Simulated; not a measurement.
Values are calculated unless marked as measured or tabulated.
Species: the tin ion Sn4+. Configuration: [Ar] 3d10 4s2 4p5.75 4d10 4f0.25 (fractional occupations, a model configuration). Code: a radial shooting solver on a logarithmic mesh with Libxc functionals. Model: Dirac Kohn-Sham, AM05, spin-unpolarised, spherical densities, finite nucleus; open shells are shared between the two j in proportion to 2j + 1; Fermi nuclear charge, rms radius 4.6519 fm.

Spin-orbit splittings of the eigenvalues, e(l+1/2) - e(l-1/2), with zeta = 2 splitting/(2l+1) and mean radii in bohr:

shell  occ.  splitting (eV)  zeta (eV)  <r> j=l-1/2  <r> j=l+1/2
2p        6           230.3      153.5       0.1058       0.1112
3p        6           42.06      28.04       0.3301       0.3414
3d       10           8.693      3.477       0.3126       0.3161
4p     5.75           7.689      5.126       0.8614       0.8904
4d       10           1.104     0.4417        1.053        1.065
4f     0.25         0.01278   0.003650        2.881        2.886
5p        0           1.088     0.7254        2.272        2.336
5d        0          0.1357    0.05427        3.110        3.131
5f        0        0.009666   0.002762        5.500        5.507

The calculation behind this took 0.2 s of wall time on one thread of Arm Neoverse N1. The host was shared with other jobs, which can slow a run.
